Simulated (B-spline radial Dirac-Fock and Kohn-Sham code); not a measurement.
Satellites and hypersatellites of the K lines of Cf³⁹⁺

System: californium as Cf³⁹⁺ in the configuration 1s2 2s2 2p6 3s2 3p6 3d10 4s2 4p6 4d10 4f13.

Calculated with a radial B-spline solver, using Dirac-Fock ΔSCF + Breit + QED. Each two-hole energy is an average over J within one jj subconfiguration, not an observable level; in light atoms, where LS coupling holds, the j-resolved values are not observed lines, and for a K spectator the Kα1 hypersatellite is nearly forbidden. Correlation and solid-state effects are left out.

Lines without a spectator: Kα2 (K-L2) 109849.2 eV, Kα1 (K-L3) 115057.3 eV, Kβ3 (K-M2) 128643.9 eV, Kβ1 (K-M3) 129880.1 eV. Shifts in eV with one spectator hole (a dash: not computed, or left out as unreliable):

| spectator hole | Kα2 | Kα1 | Kβ3 | Kβ1 |
| --- | --- | --- | --- | --- |
| K (1s) | +1577.1 | +1808.5 | +2079.3 | +2135.9 |
| L2 (2p1/2) | +232.6 | +348.2 | – | +580.2 |
| L3 (2p3/2) | +116.7 | +150.2 | +333.5 | – |
| M2 (3p1/2) | – | +62.7 | +102.8 | +123.9 |
| M3 (3p3/2) | +21.38 | – | +67.2 | +72.5 |
| M4 (3d3/2) | +6.32 | +4.96 | – | – |
| M5 (3d5/2) | -0.28 | +6.45 | – | – |
